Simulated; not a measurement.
Consider the redistribution: `[AlH2][NH][SiH3]` + `[SeH][SiH]1C[SiH2]1` → `[SiH3][NH][AlH][SeH]` + `C1[SiH2][SiH2]1`.

Isolated molecules relaxed with PBE0-D4/def2-TZVP; ΔE leaves out vibrations. CBS: MP2 limit from def2 TZ/QZ plus the TZ coupled-cluster correction, frozen cores. Functionals use def2-TZVPP. B3LYP here is the variant with VWN-RPA as its local correlation; programs differ in this. For Se outer-core shells are correlated without core-valence functions, which leaves a few kJ/mol of doubt a bond. Scalar relativity is left out up to krypton. Each species was taken in one conformer, which may not be the lowest.

```tsv
level	ΔE (kcal/mol)
PBE-D4	-13.4
r2SCAN-D4	-14.6
B3LYP-D4	-13.9
PBE	-13.5
CCSD/def2-TZVPP	-14.9
CCSD(T)/def2-TZVPP	-14.7
HF/CBS(def2)	-15.3
MP2/CBS(def2)	-14.1
```

**Question.** What does CCSD(T)/CBS give? (An estimate is asked.)

**Answer.** Computed: -14.5 kcal/mol. The listed levels differ from it by 1.1, -0.1, 0.6, 1.0, -0.4, -0.2, -0.8, 0.4 kcal/mol.

Largest T1 diagnostic among the species: 0.013.

In def2-TZVPP, CCSD(T) changes the Hartree–Fock value by +0.8 kcal/mol (the triples alone add +0.3 kcal/mol) and MP2 changes it by +1.2 kcal/mol.

CCSD(T)/CBS has its own doubt, a few kJ/mol and more with outer-core shells, so smaller differences from it don't rank the levels.

Wall-clock times of runs on species here (9 to 10 atoms): PBE-D4/def2-TZVPP single point (4 runs), 1.6 to 3 s each on 2 to 4 threads; PBE0-D4/def2-TZVP vibrational analysis (2 runs), 73 to 92 s each on 2 threads. They ran on various AMD EPYC, Arm Neoverse and Intel Xeon processors. The hosts were shared with other jobs. The program was a development build.
